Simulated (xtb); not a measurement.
BF2, charge +1, singlet, from a rough starting geometry (a state made from the parent by changing its charge); GFN2-xTB (xtb).

The xtb input:
```
$ xtb mol.xyz --gfn 2 --chrg 1 --opt vtight --json

# file mol.xyz
3

F     -1.22650219    -0.05173641     0.02801968
B      0.03279918    -0.03857405    -0.04425834
F      1.28417101     0.02802332    -0.07211188
```

Problem. What does xtb print? Leave out banner, timings and long lists.

Solution. 
```
   ID    Z sym.   atoms
    1    9 F      1, 3
    2    5 B      2

           -------------------------------------------------
          |                Calculation Setup                |
           -------------------------------------------------

           -------------------------------------------------
          |                 G F N 2 - x T B                 |
           -------------------------------------------------

          ...................................................
          :                      SETUP                      :
          :.................................................:
          :  # basis functions                  12          :
          :  # atomic orbitals                  12          :
          :  # shells                            6          :
          :  # electrons                        16          :
          :  max. iterations                   250          :
          :  Hamiltonian                  GFN2-xTB          :
          :  restarted?                      false          :
          :  GBSA solvation                  false          :
          :  PC potential                    false          :
          :  electronic temp.          300.0000000     K    :
          :  accuracy                    1.0000000          :
          :  -> integral cutoff          0.2500000E+02      :
          :  -> integral neglect         0.1000000E-07      :
          :  -> SCF convergence          0.1000000E-05 Eh   :
          :  -> wf. convergence          0.1000000E-03 e    :
          :  Broyden damping             0.4000000          :
          :  net charge                          1          :
          :  unpaired electrons                  0          :
          ...................................................

 iter      E             dE          RMSdq      gap      omega  full diag
   1    -10.2282342 -0.102282E+02  0.139E+01    6.89       0.0  T
   2    -10.2332282 -0.499398E-02  0.779E+00    7.69       1.0  T
   3    -10.2116227  0.216055E-01  0.307E+00    6.80       1.0  T
   4    -10.2442351 -0.326124E-01  0.702E-01    7.56       1.0  T
   5    -10.2405517  0.368339E-02  0.982E-01    7.92       1.0  T
   6    -10.2446026 -0.405082E-02  0.173E-01    7.66       1.0  T
   7    -10.2447092 -0.106607E-03  0.357E-02    7.62       1.6  T
   8    -10.2447120 -0.282270E-05  0.163E-02    7.61       3.5  T
   9    -10.2447127 -0.733661E-06  0.587E-04    7.61      98.3  T
  10    -10.2447127 -0.690624E-09  0.270E-04    7.61     214.0  T

   *** convergence criteria satisfied after 10 iterations ***

         :::::::::::::::::::::::::::::::::::::::::::::::::::::
         ::                     SUMMARY                     ::
         :::::::::::::::::::::::::::::::::::::::::::::::::::::
         :: total energy             -10.191352695030 Eh    ::
         :: gradient norm              0.070152875572 Eh/a0 ::
         :: HOMO-LUMO gap              7.605738560307 eV    ::
         ::.................................................::
         :: SCC energy               -10.244712728655 Eh    ::
         :: -> isotropic ES            0.230833679953 Eh    ::
         :: -> anisotropic ES         -0.000415540466 Eh    ::
         :: -> anisotropic XC         -0.003354059018 Eh    ::
         :: -> dispersion             -0.000416030694 Eh    ::
         :: repulsion energy           0.053360033625 Eh    ::
         :: add. restraining           0.000000000000 Eh    ::
         :: total charge               1.000000000000 e     ::
         :::::::::::::::::::::::::::::::::::::::::::::::::::::

      -----------------------------------------------------------
     |                   =====================                   |
     |                        A N C O P T                        |
     |                   =====================                   |
     |               Approximate Normal Coordinate               |
     |                Rational Function Optimizer                |
      -----------------------------------------------------------
      -----------------------------------------------------------
     |                   =====================                   |
     |                        A N C O P T                        |
     |                   =====================                   |
     |               Approximate Normal Coordinate               |
     |                Rational Function Optimizer                |
      -----------------------------------------------------------

          ...................................................
          :                      SETUP                      :
          :.................................................:
          :   optimization level         verytight          :
          :   max. optcycles                   200          :
          :   ANC micro-cycles                  20          :
          :   degrees of freedom                 3          :
          :.................................................:
          :   RF solver                   davidson          :
          :   write xtbopt.log                true          :
          :   linear?                        false          :
          :   energy convergence         0.1000000E-06 Eh   :
          :   grad. convergence          0.2000000E-03 Eh/α :
          :   maxmium RF displ.          1.0000000          :
          :   Hlow (freq-cutoff)         0.1000000E-01      :
          :   Hmax (freq-cutoff)         5.0000000          :
          :   S6 in model hess.         20.0000000          :
          ...................................................

generating ANC from exact Hessian ...
Using Lindh-Hessian (1995)
 Shifting diagonal of input Hessian by    0.0000000000000000
 Lowest  eigenvalues of input Hessian
    0.000000    0.000000    0.000000    0.000000    0.000000    0.000000
    0.589615    0.838176    2.477508
 Highest eigenvalues
[...]
 * total energy  :   -10.1913527 Eh     change       -0.4494183E-11 Eh
 * total energy  :   -10.1949935 Eh     change       -0.3640814E-02 Eh
 * total energy  :   -10.1951676 Eh     change       -0.1741305E-03 Eh
 * total energy  :   -10.1951826 Eh     change       -0.1495528E-04 Eh
 * total energy  :   -10.1952039 Eh     change       -0.2129145E-04 Eh
 * total energy  :   -10.1952200 Eh     change       -0.1614720E-04 Eh
 * total energy  :   -10.1952252 Eh     change       -0.5193930E-05 Eh
 * total energy  :   -10.1952258 Eh     change       -0.5494603E-06 Eh
 * total energy  :   -10.1952259 Eh     change       -0.1029446E-06 Eh
 * total energy  :   -10.1952259 Eh     change       -0.2870788E-09 Eh
   *** GEOMETRY OPTIMIZATION CONVERGED AFTER 10 ITERATIONS ***
[...]

          ...................................................
          :                      SETUP                      :
          :.................................................:
          :  # basis functions                  12          :
          :  # atomic orbitals                  12          :
          :  # shells                            6          :
          :  # electrons                        16          :
          :  max. iterations                   250          :
          :  Hamiltonian                  GFN2-xTB          :
          :  restarted?                      false          :
          :  GBSA solvation                  false          :
          :  PC potential                    false          :
          :  electronic temp.          300.0000000     K    :
          :  accuracy                    1.0000000          :
          :  -> integral cutoff          0.2500000E+02      :
          :  -> integral neglect         0.1000000E-07      :
          :  -> SCF convergence          0.1000000E-05 Eh   :
          :  -> wf. convergence          0.1000000E-03 e    :
          :  Broyden damping             0.4000000          :
          :  net charge                          1          :
          :  unpaired electrons                  0          :
          ...................................................

 iter      E             dE          RMSdq      gap      omega  full diag
   1    -10.2698112 -0.102698E+02  0.240E-06    8.29       0.0  T
   2    -10.2698112 -0.355271E-14  0.115E-06    8.29   50125.3  T
   3    -10.2698112 -0.355271E-14  0.593E-07    8.29   97410.3  T

   *** convergence criteria satisfied after 3 iterations ***

         :::::::::::::::::::::::::::::::::::::::::::::::::::::
         ::                     SUMMARY                     ::
         :::::::::::::::::::::::::::::::::::::::::::::::::::::
         :: total energy             -10.195225879693 Eh    ::
         :: gradient norm              0.000003257070 Eh/a0 ::
         :: HOMO-LUMO gap              8.287074757718 eV    ::
         ::.................................................::
         :: SCC energy               -10.269811216757 Eh    ::
         :: -> isotropic ES            0.231084895252 Eh    ::
         :: -> anisotropic ES         -0.000290208450 Eh    ::
         :: -> anisotropic XC         -0.003239400294 Eh    ::
         :: -> dispersion             -0.000417108141 Eh    ::
         :: repulsion energy           0.074585337064 Eh    ::
         :: add. restraining           0.000000000000 Eh    ::
         :: total charge               1.000000000000 e     ::
         :::::::::::::::::::::::::::::::::::::::::::::::::::::

           -------------------------------------------------
          |                Property Printout                |
           -------------------------------------------------

    * Orbital Energies and Occupations

         #    Occupation            Energy/Eh            Energy/eV
      -------------------------------------------------------------
         1        2.0000           -1.2455941             -33.8943
         2        2.0000           -1.2333510             -33.5612
         3        2.0000           -0.9701872             -26.4001
         4        2.0000           -0.9658959             -26.2834
         5        2.0000           -0.9658959             -26.2834
         6        2.0000           -0.9418705             -25.6296
         7        2.0000           -0.9125769             -24.8325
         8        2.0000           -0.9125769             -24.8325 (HOMO)
         9                         -0.6080325             -16.5454 (LUMO)
        10                         -0.6080325             -16.5454
        11                         -0.2483420              -6.7577
        12                          1.0039014              27.3175
      -------------------------------------------------------------
                  HL-Gap            0.3045444 Eh            8.2871 eV
             Fermi-level           -0.7603047 Eh          -20.6889 eV

     #   Z          covCN         q      C6AA      α(0)
     1   9 F        0.722     0.148     8.206     3.383
     2   5 B        1.445     0.705    30.674    11.668
     3   9 F        0.722     0.148     8.206     3.383

 Mol. C6AA /au·bohr⁶  :        119.527523
 Mol. C8AA /au·bohr⁸  :       3246.931924
 Mol. α(0) /au        :         18.433564

Wiberg/Mayer (AO) data.
largest (>0.10) Wiberg bond orders for each atom

 ---------------------------------------------------------------------------
     #   Z sym  total        # sym  WBO       # sym  WBO       # sym  WBO
 ---------------------------------------------------------------------------
     1   9 F    1.778 --     2 B    1.629     3 F    0.148
     2   5 B    3.259 --     3 F    1.629     1 F    1.629
     3   9 F    1.778 --     2 B    1.629     1 F    0.148
 ---------------------------------------------------------------------------

Topologies differ in total number of bonds
Writing topology from bond orders to xtbtopo.mol

molecular dipole:
                 x           y           z       tot (Debye)
 q only:        0.057      -0.039      -0.056
   full:        0.057      -0.039      -0.056       0.226
molecular quadrupole (traceless):
                xx          xy          yy          xz          yz          zz
 q only:        1.561       0.071      -0.782      -0.098       0.000      -0.778
  q+dip:        0.788       0.034      -0.395      -0.052       0.002      -0.392
   full:       -1.039      -0.053       0.519       0.058       0.005       0.520

optimized geometry written to: xtbopt.xyz

           -------------------------------------------------
          | TOTAL ENERGY              -10.195225879693 Eh   |
          | GRADIENT NORM               0.000003257070 Eh/α |
          | HOMO-LUMO GAP               8.287074757718 eV   |
           -------------------------------------------------
```
